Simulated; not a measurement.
Calculated with an electronic-structure code (gas phase, PBE0-D4/def2-TZVP geometries, no zero-point term in ΔE). CCSD(T)/CBS is the MP2 limit (def2-TZVPP, def2-QZVPP) plus CCSD(T) − MP2 in def2-TZVPP, frozen cores. This one scheme is used for every species. Functionals use def2-TZVPP. B3LYP here is the variant with VWN-RPA as its local correlation; programs differ in this. Each species was taken in one conformer, which may not be the lowest.

Reaction (ligand exchange at the Si–C bond): `BC[SiH](C)Cl` + `S[SiH2]Cl` → `C[SiH](Cl)S[SiH2]Cl` + `BC`

```
         level  ΔE (eV)
     r2SCAN-D4    -0.54
       PBE0-D4    -0.55
       ωB97M-V    -0.52
        B2PLYP    -0.50
          PBE0    -0.50
         B3LYP    -0.47
MP2/def2-TZVPP    -0.55
MP2/def2-QZVPP    -0.57
```

What does CCSD(T)/CBS give? (Estimate.)

The calculation gave: -0.53 eV. The listed levels differ from it by -0.01, -0.02, 0.01, 0.03, 0.03, 0.06, -0.02, -0.04 eV.

Largest T1 diagnostic among the species: 0.010.

The D4 term adds −0.09 eV with B3LYP and −0.05 eV with PBE0; it sums over pairs of atoms, weighted by their polarisabilities, and B3LYP, whose exchange is more repulsive, gets the larger term.

CCSD(T)/CBS has its own doubt, a few kJ/mol and more with outer-core shells, so smaller differences from it don't rank the levels.

Wall-clock times of runs on species here (6 to 13 atoms): PBE0-D4/def2-TZVPP single point (4 runs), 1.3 to 4.2 s each on 2 to 4 threads, plus one NVIDIA H100 GPU for one of the runs; PBE0-D4/def2-TZVP vibrational analysis (2 runs), 38 to 44 s each on 2 threads. They ran on AMD EPYC 7R13 or Arm Neoverse V1 (where recorded). Some hosts and some GPUs were shared, and the program was a development build.
